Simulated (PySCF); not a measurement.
## Steps of a relaxation of Ra2H4

Ra2H4 (singlet). PySCF 2.14.0, RKS TPSS, Ra CRENBL with ECP78, H def2-SVP; non-relativistic Hamiltonian with scalar-relativistic core potentials where named; density fitting; no spin-orbit coupling. Origin of the start: displaced along the imaginary mode. Columns: position (Å) and force (eV/Å). Energies are counted from the last step; some of the 19 steps are shown. Forces carry noise of the integration grid, about 0.01 to 0.03 eV/Å.

Run from Python with OMP_NUM_THREADS=2. Where DIIS fails, smearing, a level shift and second-order steps follow.
It took 92 s on 2 threads of Arm Neoverse V1, on a shared host, from the converged density of the start.

```xyz
6
step 0  E = 0.455 eV
Ra    0.0000    0.0016    2.0774     0.00    0.06    0.05
Ra    0.0000    0.0016   -2.0774     0.00    0.06   -0.05
H     1.6555   -0.1007    0.0000    -0.03   -0.02    0.00
H    -1.6555   -0.1007    0.0000     0.03   -0.02    0.00
H     0.0000   -0.2500    4.5288     0.00   -0.05   -0.07
H     0.0000   -0.2500   -4.5288     0.00   -0.05    0.07
```

```xyz
6
step 6  E = 0.310 eV
Ra    0.0000    0.3913    2.0744     0.00   -0.17    0.28
Ra    0.0000    0.3913   -2.0744     0.00   -0.17   -0.28
H     1.5797   -0.0440    0.0000    -0.12    0.09    0.00
H    -1.5797   -0.0440    0.0000     0.12    0.09    0.00
H     0.0000   -0.6965    4.3492     0.00    0.09   -0.42
H     0.0000   -0.6965   -4.3492     0.00    0.09    0.42
```

```xyz
6
step 12  E = 0.037 eV
Ra    0.0000    0.5749    2.0748     0.00   -0.01    0.23
Ra    0.0000    0.5749   -2.0748     0.00   -0.01   -0.23
H     1.4447    0.4208    0.0000     0.13    0.02    0.00
H    -1.4447    0.4208    0.0000    -0.13    0.02    0.00
H     0.0000   -1.3448    3.5050     0.00    0.00   -0.06
H     0.0000   -1.3448   -3.5050     0.00    0.00    0.06
```

Problem. Where does the relaxation end?

Solution. It converges at step 18 in C2v:
```xyz
6
step 18  E = 0
Ra    0.0000    0.5784    2.1020
Ra    0.0000    0.5784   -2.1020
H     1.4693    0.6492    0.0000
H    -1.4693    0.6492    0.0000
H     0.0000   -1.5767    3.1155
H     0.0000   -1.5767   -3.1155
```

Problem. How did the contacts change?

Solution. 
```csv
contact,start (Å),end (Å)
Ra1–H3 (H),2.658,2.566
Ra1–H4 (H),2.658,2.566
Ra1–H5 (H),2.464,2.381
Ra2–H6 (H),2.464,2.381
```


No frequency check is given that shows the relaxed geometry to be a minimum.
